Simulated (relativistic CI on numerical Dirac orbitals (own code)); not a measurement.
Ac³⁺: what numerical and physical settings do to a radial Dirac CI calculation

Reference input:

```
atom Ac  Z=89  charge=3  electrons=86
nucleus A=227  rms_radius_fm=5.6697
hamiltonian dirac-coulomb  breit=on  qed=on  c_scale=1
orbitals kli  potential=per-configuration
slater_scale 1
correlation none
mixing on
grid step=0.0125 r_max=64.9
scf mixing=0.4 start=green max_iterations=150 tolerance=2e-08 node_fill=0.05
configurations
  [Xe] 4f14 5d10 6s2 6p6
  [Xe] 4f14 5d10 6s2 6p5 6d
  [Xe] 4f14 5d10 6s2 6p4 6d2
end
```

Computed lowest total energy -25704.55503 Ha, first excitation 146722.7 cm⁻¹, 36 SCF steps. Runs with settings changed; * marks those that are bad on purpose (the QED terms keep the true α when c is scaled):

```
                                                                   Changed        Outcome  Lowest level  ΔE (Ha)  First excitation (cm⁻¹)  SCF steps                  Message
 iteration limit 30, speed of light × 2, node fill of the KLI weights 0.01      converged      6p6 1S_0     1580                 149411.5         36                         
                                           grid step 0.008, Breit term off      converged      6p6 1S_0    -33.3                 146828.0         36                         
                                                          Slater scale 0.5      converged      6p6 1S_0   0.0313                 146000.4         36                         
nuclear radius 7.3707 fm, node fill of the KLI weights 0.2, Breit term off      converged      6p6 1S_0    -27.3                 146406.3         36                         
                                             nuclear radius 5669.7423 fm *      converged      6p6 1S_0    13600                   4910.0         36                         
                                            end of the grid at 5.19 bohr *  not converged                                                         12  orbital 5d3/2 not found
```

With so few configurations and no correlation, terms lie too far apart (by 10 to 50 % near neutrality), their order can be wrong, and levels of other configurations are missing.
